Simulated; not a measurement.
Spin states of 1,3,5-trisilacyclohexane, started from a rough parent molecule geometry. Each multiplicity (1, 3) was relaxed separately from this start (or a copy with other small noise):

```xyz
18

C     -0.7327     1.3076    -1.0156
Si     1.0701     1.4569    -0.3897
C      1.7796    -0.2896    -0.1714
Si     0.7739    -1.3882     0.9871
C     -1.0233    -1.4399     0.3297
Si    -1.8500     0.2781     0.1296
H     -0.7468     0.8892    -2.0318
H     -1.1781     2.3054    -1.1042
H      1.8936     2.2426    -1.3433
H      1.1015     2.1746     0.8924
H      1.8453    -0.7148    -1.1803
H      2.7739    -0.2680     0.1906
H      1.3294    -2.7877     1.0036
H      0.7755    -0.8181     2.3394
H     -1.6421    -2.0565     0.9800
H     -1.0447    -1.9648    -0.6575
H     -1.9483     0.9327     1.4867
H     -3.1769     0.1405    -0.4454
```

Charge 0. Energies are electronic, without zero-point terms. Runs at multiplicity 5 are not shown (unconverged, doubtful or too high), so this orders the listed states alone. The multiplicity alone is fixed; the spatial state is the one that the search reached.

Results with PBE0/def2-SVP (unrestricted):

```tsv
state	ΔE (kcal/mol)	<S²>	point group	bonding	Hessian
singlet	0.0	0.00	C3v	same bonds	minimum
triplet	92.4	2.00	C1	complex of C3H11Si3 + H (closest contact H···H 3.0 Å), C1[SiH]C[SiH2]C[SiH2]1.[H]	very flat minimum (lowest mode 10 cm⁻¹; its symmetry is not resolved)
```

- singlet: Bond lengths (Å): C1–Si2 1.886, C1–Si6 1.886, C1–H7 1.105, C1–H8 1.103, Si2–C3 1.886, Si2–H9 1.499, Si2–H10 1.498, C3–Si4 1.886 (the first ones only); angles (°): Si2–C1–Si6 113.8, Si2–C1–H7 108.6, Si2–C1–H8 109.5, Si6–C1–H7 108.6, Si6–C1–H8 109.5, H7–C1–H8 106.6, C1–Si2–C3 109.6, C1–Si2–H9 110.5 (the first ones only).
- triplet: Bonds (Å): C1–Si2 1.887, C1–Si6 1.890, C1–H7 1.107, C1–H8 1.103, Si2–C3 1.886, Si2–H9 1.499, Si2–H10 1.498, C3–Si4 1.886 (the first ones only); angles (°): Si2–C1–Si6 113.3, Si2–C1–H7 108.7, Si2–C1–H8 109.5, Si6–C1–H7 108.7, Si6–C1–H8 109.6, H7–C1–H8 106.7, C1–Si2–C3 109.7, C1–Si2–H9 110.3 (the first ones only); closest contact between the pieces: H7···H18 3.05.

triplet: Which piece holds the spin is not read from the run.
triplet: Distances between the pieces and their soft modes are only loosely converged.
